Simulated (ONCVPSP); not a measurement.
**How hard is this chromium (Cr) ONCV potential?**

* Element: Cr
* Generator: ONCVPSP 4.0.1
* Type: optimised norm-conserving Vanderbilt (ONCV)
* Functional: PBE
* Relativity: scalar-relativistic
* Frozen core: [Ne]
* Valence charge: 14
* Reference configuration: 3s2 3p6 3d5 4s1
* Partial waves: 3s+4s: rc 1.55 bohr, ncon 4, nbas 9, qcut 9.7 1/bohr, 2 projectors; 3p: rc 1.10 bohr, ncon 4, nbas 7, qcut 10.6 1/bohr, 2 projectors, debl 0.7 Ha; 3d: rc 1.60 bohr, ncon 5, nbas 10, qcut 12 1/bohr, 2 projectors, debl 3.5 Ha
* Local potential: polynomial inside 0.95 bohr (lpopt 5, dvloc0 -1 Ha)
* Core correction: Teter function, fcfact 5.75, rcfact 1.3

In the p channel the program set the typed energies aside and used -1.670, 0.250 Ha.

For each optimised wave give the share of its norm inside rc, the residual kinetic energy above qcut (Ha) and the cutoffs (Ha) for errors of 10, 1, 0.1 and 0.01 mHa per electron.

```tsv
wave	norm inside rc	residual KE	10 mHa	1 mHa	0.1 mHa	0.01 mHa
3s	0.955	1.1e-08	18.1	25.9	32.0	36.9
4s	0.041	1.0e-08	5.6	20.7	28.8	34.9
3p	0.685	1.1e-05	19.1	24.8	46.1	58.2
p projector 2	0.053	2.9e-06	15.1	21.0	34.5	50.9
3d	0.657	7.5e-06	37.7	46.6	54.1	64.1
d projector 2	0.189	7.3e-07	43.1	52.7	60.3	66.1
```

The occupied waves need 47 Ha and 54 Ha for 1 and 0.1 mHa. 2 of 4 tests not solved or not reliable.

Cost: the ONCVPSP run behind this needed 4.7 s of wall time on one thread (processor not recorded).
